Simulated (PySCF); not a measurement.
**`C#C[C@H]1[SiH2]N[SiH2][C@H]1F`, C4H8FNSi2**

Molfile (atoms numbered from 1):
```
C4H8FNSi2
     RDKit          3D

 16 16  0  0  0  0  0  0  0  0999 V2000
    3.2209    0.1617    0.5697 C   0  0  0  0  0  0  0  0  0  0  0  0
    2.0334    0.0135    0.6100 C   0  0  0  0  0  0  0  0  0  0  0  0
    0.6037   -0.1571    0.6018 C   0  0  1  0  0  0  0  0  0  0  0  0
   -0.3920    1.4741    0.4568 Si  0  0  0  0  0  4  0  0  0  0  0  0
   -1.8553    0.7017   -0.0828 N   0  0  0  0  0  0  0  0  0  0  0  0
   -1.7640   -0.9114   -0.7053 Si  0  0  0  0  0  4  0  0  0  0  0  0
    0.1404   -1.0650   -0.5431 C   0  0  1  0  0  0  0  0  0  0  0  0
    0.6857   -0.6112   -1.7437 F   0  0  0  0  0  0  0  0  0  0  0  0
    4.2615    0.2887    0.5488 H   0  0  0  0  0  0  0  0  0  0  0  0
    0.3093   -0.6542    1.5334 H   0  0  0  0  0  0  0  0  0  0  0  0
   -0.6166    2.1001    1.7604 H   0  0  0  0  0  0  0  0  0  0  0  0
    0.1687    2.3952   -0.5296 H   0  0  0  0  0  0  0  0  0  0  0  0
   -2.7145    1.2204   -0.1300 H   0  0  0  0  0  0  0  0  0  0  0  0
   -2.4546   -1.8628    0.1710 H   0  0  0  0  0  0  0  0  0  0  0  0
   -2.1671   -1.0037   -2.1044 H   0  0  0  0  0  0  0  0  0  0  0  0
    0.5328   -2.0810   -0.4243 H   0  0  0  0  0  0  0  0  0  0  0  0
  1  2  3  0
  2  3  1  0
  3  4  1  0
  4  5  1  0
  5  6  1  0
  6  7  1  0
  7  8  1  0
  7  3  1  0
  1  9  1  0
  3 10  1  1
  4 11  1  0
  4 12  1  0
  5 13  1  0
  6 14  1  0
  6 15  1  0
  7 16  1  1
M  END
```

Level of theory: TDDFT BHandHLYP/aug-cc-pVDZ circular dichroism and optical rotation, one conformer, gas phase in PySCF 2.14.0. Geometry: GFN2-xTB.

The molecule is flexible and this is one conformer; a measurement averages over conformers.

Q: Draw the ECD and absorption spectra from the lowest 8 states, each a Gaussian of half-width 0.35 eV at 1/e height.

A: 
| E (eV) | λ (nm) | Δε (L mol⁻¹ cm⁻¹) | ε (L mol⁻¹ cm⁻¹) |
| --- | --- | --- | --- |
| 5.74 | 216 | +0.41 | 48.8 |
| 5.84 | 212 | +0.87 | 104 |
| 5.94 | 209 | +1.60 | 189 |
| 6.04 | 205 | +2.52 | 301 |
| 6.14 | 202 | +3.45 | 424 |
| 6.24 | 199 | +4.19 | 553 |
| 6.34 | 196 | +4.81 | 707 |
| 6.44 | 192 | +5.66 | 932 |
| 6.54 | 190 | +7.34 | 1280 |
| 6.64 | 187 | +10.26 | 1760 |
| 6.74 | 184 | +14.29 | 2340 |
| 6.84 | 181 | +18.49 | 2890 |

Δε uses R in velocity form, ε uses f in length form. Only the states computed contribute, so the short-wavelength end is incomplete.

Timing: the PySCF run behind this (16 atoms in its input) needed 3.2 min of wall time on one thread of Arm Neoverse N1, with a peak memory of 1.1 GiB. The host was shared, so the time is rough.
